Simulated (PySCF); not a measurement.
## Rn⁺: excitation energy

Rn⁺ [Xe] 4f14 5d10 6s2 6p5 (2P) → Rn⁺ [Xe] 4f14 5d10 6s2 6p4 6d1 (high-spin determinant), as a difference of total energies. Computed with PySCF 2.14 in aug-cc-pwCVDZ-PP with ECP60MDF (6s5p4d1f, 48 functions), with scalar relativity through the core potential. Correlated levels: valence: 5s2 5p6 5d10 frozen; valence and next inner shell: nothing frozen outside the core potential. The calculations carry no spin-orbit coupling.

```tsv
method	excitation energy (cm⁻¹)
UHF	90907
LDA	94887
PBE	92180
PBE0	93174
r2SCAN	93417
HSE06	93264
LC-wPBE	94736
BP86	92731
TPSS	93030
MP2 (valence)	95275
SCS-MP2 (valence)	95307
MP2 (valence and next inner shell)	98126
SCS-MP2 (valence and next inner shell)	97345
```

Spin-orbit coupling is strong in these open shells (close to jj coupling). The scalar numbers leave it out and a first-order estimate fails, so it can dominate the gap to the real levels.

The promoted electron is Rydberg-like, and one or two diffuse shells describe it only roughly, which tends to raise the upper state.

One determinant can mix LS terms or lose the atom's symmetry, so its energy needn't be that of a pure term.
